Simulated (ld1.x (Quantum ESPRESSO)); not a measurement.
Building the RRKJ potential for Md (PBE, scalar-relativistic).

The input file (ld1.x (Quantum ESPRESSO) 7.5):

```
&input
   title='Md', zed=101., rel=1, dft='PBE', iswitch=3,
   config='[Rn] 5f13 6d0 7s1 7p0',
   nld=4, rlderiv=3.35, eminld=-7.0, emaxld=5.0, deld=0.02
 /
 &inputp
   pseudotype=2, tm=.false., rho0=0.01, lloc=2,
   nlcc=.false.,
   file_pseudopw='Md.UPF', file_wfcaegen='ae.wfc', file_wfcncgen='nc.wfc', file_beta='beta', file_chi='chi'
 /
4
6S  1  0   2.00   0.00  1.60  1.60  0.0
6P  2  1   6.00   0.00  1.80  1.80  0.0
5F  4  3  13.00   0.00  0.85  0.85  0.0
6D  3  2   0.00   0.00  3.10  3.10  0.0
 &test
   configts(1)='5f13 6s2 6p6 6d0 7s1 7p0'
 /
```

Command:

```bash
ld1.x < Md.in > Md.out
```

Output (shortened: banner, matrices, multipoles, cross overlaps and the repeated all-electron block are left out):

```
Program LD1 v.7.5
     --------------------------- All-electron run ----------------------------

     Md
     scalar relativistic calculation

     atomic number is101.00
     dft =PBE   lsd =0 sic =0 latt =0  beta=0.20 tr2=1.0E-14
     Exchange-correlation= PBE
                           (   1   4   3   4   0   0   0)
     mesh =1299 r(mesh) = 100.47204 a.u. xmin = -7.00 dx = 0.01250
     1 Ry =  13.60569312 eV, c = 137.03599908

     n l     nl                  e(Ry)          e(Ha)          e(eV)
     1 0     1S 1( 2.00)    -10782.2180     -5391.1090   -146699.5487
     2 0     2S 1( 2.00)     -2092.2989     -1046.1495    -28467.1770
     2 1     2P 1( 6.00)     -1668.5156      -834.2578    -22701.3108
     3 0     3S 1( 2.00)      -543.6590      -271.8295     -7396.8572
     3 1     3P 1( 6.00)      -428.6546      -214.3273     -5832.1436
     4 0     4S 1( 2.00)      -145.9636       -72.9818     -1985.9359
     4 1     4P 1( 6.00)      -108.6180       -54.3090     -1477.8233
     3 2     3D 1(10.00)      -344.1489      -172.0745     -4682.3847
     5 0     5S 1( 2.00)       -33.9705       -16.9853      -462.1922
     5 1     5P 1( 6.00)       -21.9813       -10.9907      -299.0712
     4 2     4D 1(10.00)       -76.4123       -38.2061     -1039.6423
     6 0     6S 1( 2.00)        -5.0701        -2.5350       -68.9818
     5 2     5D 1(10.00)       -10.9080        -5.4540      -148.4105
     4 3     4F 1(14.00)       -44.0514       -22.0257      -599.3494
     6 1     6P 1( 6.00)        -2.3670        -1.1835       -32.2049
     5 3     5F 1(13.00)        -0.9050        -0.4525       -12.3125
     6 2     6D 1( 0.00)        -0.4485        -0.2243        -6.1026
     7 0     7S 1( 1.00)        -0.7114        -0.3557        -9.6797
     7 1     7P 1( 0.00)        -0.3784        -0.1892        -5.1485

     final scf error:  5.1E-15 reached in  37 iterations

     Etot =  -71307.502977 Ry,  -35653.751488 Ha, -970188.002870 eV

     Ekin =   88187.317098 Ry,   44093.658549 Ha, 1199849.573775 eV
     Encl = -184495.727730 Ry,  -92247.863865 Ha,-2510192.253997 eV
     Eh   =   26123.634681 Ry,   13061.817341 Ha,  355430.156728 eV
     Exc  =   -1122.727026 Ry,    -561.363513 Ha,  -15275.479376 eV

     normalization and overlap integrals

     s(1S/1S) =  1.000000  <r> =   0.0118  <r2> =    0.0002  r(max) =   0.0067
     s(2S/2S) =  1.000000  <r> =   0.0494  <r2> =    0.0029  r(max) =   0.0412
     s(2P/2P) =  1.000000  <r> =   0.0475  <r2> =    0.0028  r(max) =   0.0368
     s(3S/3S) =  1.000000  <r> =   0.1278  <r2> =    0.0188  r(max) =   0.1176
     s(3P/3P) =  1.000000  <r> =   0.1346  <r2> =    0.0211  r(max) =   0.1237
     s(4S/4S) =  1.000000  <r> =   0.2743  <r2> =    0.0849  r(max) =   0.2618
     s(4P/4P) =  1.000000  <r> =   0.3003  <r2> =    0.1023  r(max) =   0.2858
     s(3D/3D) =  1.000000  <r> =   0.1231  <r2> =    0.0177  r(max) =   0.1013
     s(5S/5S) =  1.000000  <r> =   0.5552  <r2> =    0.3445  r(max) =   0.5339
     s(5P/5P) =  1.000000  <r> =   0.6321  <r2> =    0.4484  r(max) =   0.5974
     s(4D/4D) =  1.000000  <r> =   0.3102  <r2> =    0.1105  r(max) =   0.2893
     s(6S/6S) =  1.000000  <r> =   1.2267  <r2> =    1.6838  r(max) =   1.1161
     s(5D/5D) =  1.000000  <r> =   0.7294  <r2> =    0.6043  r(max) =   0.6686
     s(4F/4F) =  1.000000  <r> =   0.2995  <r2> =    0.1041  r(max) =   0.2460
     s(6P/6P) =  1.000000  <r> =   1.5822  <r2> =    2.8319  r(max) =   1.3804
     s(5F/5F) =  1.000000  <r> =   1.0843  <r2> =    1.4667  r(max) =   0.8064
     s(6D/6D) =  1.000000  <r> =   3.0590  <r2> =   11.2492  r(max) =   2.2197
     s(7S/7S) =  1.000000  <r> =   3.4502  <r2> =   13.4045  r(max) =   2.9591
     s(7P/7P) =  1.000000  <r> =   4.9283  <r2> =   27.3142  r(max) =   4.2520

     ------------------------ End of All-electron run ------------------------

     --------------------- Generating NC pseudopotential ---------------------

      Generating local pot.: lloc=2, matching radius rcloc =   3.1000

      Wfc   6S  rcut= 1.584  Estimated cut-off energy=       20.81 Ry
      Using 4 Bessel functions for this wfc, rho(0) = 0.010
      This function has    0 nodes for 0 < r <    1.584

      Wfc   6P  rcut= 1.795  Estimated cut-off energy=       55.57 Ry
      This function has    0 nodes for 0 < r <    1.795

      Wfc   5F  rcut= 0.848  Estimated cut-off energy=      406.07 Ry
      This function has    0 nodes for 0 < r <    0.848

     ------------------- End of pseudopotential generation -------------------

     Computing logarithmic derivative in   3.33225

       Warning: n=4, l=3 expected 0 nodes, found 1
       Setting wfc to zero for this iteration
       (This warning will only be printed once per wavefunction)

       Warning: n=1, l=0 expected 0 nodes, found 1
       Setting wfc to zero for this iteration
       (This warning will only be printed once per wavefunction)

       Warning: n=2, l=1 expected 0 nodes, found 1
       Setting wfc to zero for this iteration
       (This warning will only be printed once per wavefunction)

     Computing logarithmic derivative in   3.33225
     Computing the partial wave expansion
     R is outside the sphere for l=    0 j= 0.00
     R is outside the sphere for l=    1 j= 0.00
       no projector for channel:   2
     R is outside the sphere for l=    3 j= 0.00

     ---------------------- Testing the pseudopotential ----------------------

     Md
     scalar relativistic calculation

     atomic number is101.00   valence charge is 23.00
     dft =PBE   lsd =0 sic =0 latt =0  beta=0.20 tr2=1.0E-14
     mesh =1299 r(mesh) = 100.47204 xmin = -7.00 dx = 0.01250

     n l     nl             e AE (Ry)        e PS (Ry)    De AE-PS (Ry)
     4 3     5F   1(13.00)       -0.90495       -0.90495        0.00000
     1 0     6S   1( 2.00)       -5.07007       -5.07007       -0.00000
     2 1     6P   1( 6.00)       -2.36702       -2.36702       -0.00000
     3 2     6D   1( 0.00)       -0.44853       -0.44853        0.00000
     2 0     7S   1( 1.00)       -0.71145       -0.78120        0.06975  !
     3 1     7P   1( 0.00)       -0.37841       -0.38071        0.00230

     eps = 6.9E-15  iter = 20

     Etot =  -71307.502977 Ry,  -35653.751488 Ha, -970188.002870 eV
     Etotps =  -363.484391 Ry,    -181.742195 Ha,   -4945.457074 eV

     Ekin =     275.883692 Ry,     137.941846 Ha,    3753.588849 eV
     Encl =    -733.213169 Ry,    -366.606585 Ha,   -9975.873375 eV
     Ehrt =     336.624056 Ry,     168.312028 Ha,    4580.003602 eV
     Ecxc =     -32.950444 Ry,     -16.475222 Ha,    -448.313626 eV
     Epseu=    -209.828525 Ry,    -104.914263 Ha,   -2854.862523 eV

     ---------------------- End of pseudopotential test ----------------------
```

Generation and configuration tests took about 3.4 s on one core of a shared server CPU.
